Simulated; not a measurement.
The fermium ion Fm+, configuration [Rn] 5f12 7s1.

All-electron calculation, scalar-relativistic Kohn-Sham, PBE, spin-polarised, spherical densities, finite nucleus; open shells are filled with parallel spins first (spin-orbit coupling, left out, can overturn this in heavy ions); Fermi nuclear charge, rms radius 5.89 fm (estimated from 0.836 A^(1/3) + 0.57 fm). Program: a radial shooting solver on a logarithmic mesh with Libxc functionals.

Energy parts (hartree):
part                       energy
total                 -34692.5182
kinetic                42386.5307
electron-nucleus      -89269.3288
Hartree                12740.5575
exchange-correlation    -550.2776

Orbitals (lengths in bohr, moments of r in powers of bohr; r(max) is where P^2 peaks; r(90%) holds 90 % of the orbital's charge):
| orbital | occ. | eigenvalue (hartree) | r(max) | <r^2> | r(90%) |
|---|---|---|---|---|---|
| 1s up | 1 | -5239.205 | 0.006920 | 0.0002050 | 0.0225 |
| 1s down | 1 | -5239.205 | 0.006920 | 0.0002050 | 0.0225 |
| 2s up | 1 | -1012.617 | 0.04225 | 0.003027 | 0.0790 |
| 2s down | 1 | -1012.616 | 0.04225 | 0.003026 | 0.0790 |
| 2p up | 3 | -814.0970 | 0.03708 | 0.002844 | 0.0789 |
| 2p down | 3 | -814.0965 | 0.03708 | 0.002844 | 0.0789 |
| 3s up | 1 | -262.4638 | 0.1203 | 0.01943 | 0.191 |
| 3s down | 1 | -262.4535 | 0.1203 | 0.01943 | 0.191 |
| 3p up | 3 | -208.3850 | 0.1253 | 0.02161 | 0.204 |
| 3p down | 3 | -208.3740 | 0.1253 | 0.02161 | 0.204 |
| 3d up | 5 | -167.3333 | 0.1029 | 0.01814 | 0.193 |
| 3d down | 5 | -167.3245 | 0.1029 | 0.01814 | 0.193 |
| 4s up | 1 | -70.13297 | 0.2669 | 0.08807 | 0.399 |
| 4s down | 1 | -70.12631 | 0.2669 | 0.08808 | 0.399 |
| 4p up | 3 | -52.52725 | 0.2895 | 0.1054 | 0.439 |
| 4p down | 3 | -52.52172 | 0.2895 | 0.1054 | 0.439 |
| 4d up | 5 | -36.88629 | 0.2919 | 0.1139 | 0.464 |
| 4d down | 5 | -36.88007 | 0.2919 | 0.1139 | 0.464 |
| 4f up | 7 | -21.06958 | 0.2496 | 0.1078 | 0.467 |
| 4f down | 7 | -21.05967 | 0.2497 | 0.1077 | 0.467 |
| 5s up | 1 | -16.27608 | 0.5432 | 0.3594 | 0.799 |
| 5s down | 1 | -16.24562 | 0.5430 | 0.3589 | 0.798 |
| 5p up | 3 | -10.63602 | 0.6085 | 0.4647 | 0.913 |
| 5p down | 3 | -10.59730 | 0.6081 | 0.4641 | 0.913 |
| 5d up | 5 | -5.28761 | 0.6783 | 0.6278 | 1.08 |
| 5d down | 5 | -5.24282 | 0.6777 | 0.6271 | 1.08 |
| 5f up | 7 | -0.45382 | 0.8249 | 1.548 | 1.80 |
| 5f down | 5 | -0.40973 | 0.8245 | 1.569 | 1.82 |
| 6s up | 1 | -2.46679 | 1.140 | 1.753 | 1.78 |
| 6s down | 1 | -2.42691 | 1.141 | 1.761 | 1.79 |
| 6p up | 3 | -1.18126 | 1.395 | 2.910 | 2.34 |
| 6p down | 3 | -1.14920 | 1.398 | 2.917 | 2.34 |
| 7s up | 1 | -0.36430 | 3.014 | 13.57 | 5.05 |
| 7s down | 0 | -0.32989 | 3.019 | 13.37 | 5.00 |

The highest occupied level is 7s up at -9.913 eV. Spin moment in Bohr magnetons: 3. The spin density at the nucleus is 320.5 e/bohr^3 (1s 1.0, 2s -1.2, 3s -10.2, 4s 9.7, 5s -32.7, 6s 24.3, 7s 329.5). For comparison, the ionisation energy in NIST's Atomic Spectra Database is 12.4 eV (semi-empirical). In exact Kohn-Sham theory the highest level is minus the ionisation energy, but local and semilocal functionals leave it too shallow, through self-interaction and a potential that decays too fast; potentials with the right tail come closer. The density falls to 0.001 e/bohr^3 at r = 4.34 bohr.

Cost: the calculation behind this took 0.35 s of wall time on one thread (processor not recorded).
